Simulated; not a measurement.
Reaction (silylene formation by 1,1-elimination): `C[SiH](O)C(N)=O` → `CC(N)=O` + `O[SiH]`

Gas-phase electronic energies from the program, PBE0-D4/def2-TZVP geometries. CBS: MP2 limit from def2 TZ/QZ plus the TZ coupled-cluster correction, frozen cores. This one scheme is used for every species. Functionals use def2-TZVPP. B3LYP here is the variant with VWN-RPA as its local correlation; programs differ in this. One conformer a species, not always the lowest.

```json
{"level": "B3LYP", "ΔE (kJ/mol)": "184.3"}
{"level": "HF/def2-QZVPP", "ΔE (kJ/mol)": "180.1"}
```

(1) What does CCSD(T)/CBS give? (An estimate is asked.)

Largest T1 diagnostic among the species: 0.016.

Results:

(1) The calculation gave: +206.2 kJ/mol. The listed levels differ from it by -21.9, -26.1 kJ/mol.

In def2-TZVPP, CCSD(T) changes the Hartree–Fock value by +18.9 kJ/mol (the triples alone add +4.6 kJ/mol) and MP2 changes it by +35.0 kJ/mol. The D4 term adds +16.6 kJ/mol with B3LYP and +9.3 kJ/mol with PBE0; it sums over pairs of atoms, weighted by their polarisabilities, and B3LYP, whose exchange is more repulsive, gets the larger term. From PBE to PBE0 (25 % exact exchange), in def2-TZVPP and without D4, ΔE moves by +9.6 kJ/mol.

CCSD(T)/CBS has its own doubt, a few kJ/mol and more with outer-core shells, so smaller differences from it don't rank the levels.

Wall-clock times of runs on species here (4 to 13 atoms): PBE0-D4/def2-TZVPP single point (3 runs), 0.3 to 5.5 s each on 2 to 4 threads, plus one NVIDIA H100 GPU for one of the runs; PBE0-D4/def2-TZVP vibrational analysis (2 runs), 6 to 54 s each on 4 threads. They ran on various AMD EPYC and Arm Neoverse processors. The hosts and some GPUs were shared, so the times are rough. The program was a development build.
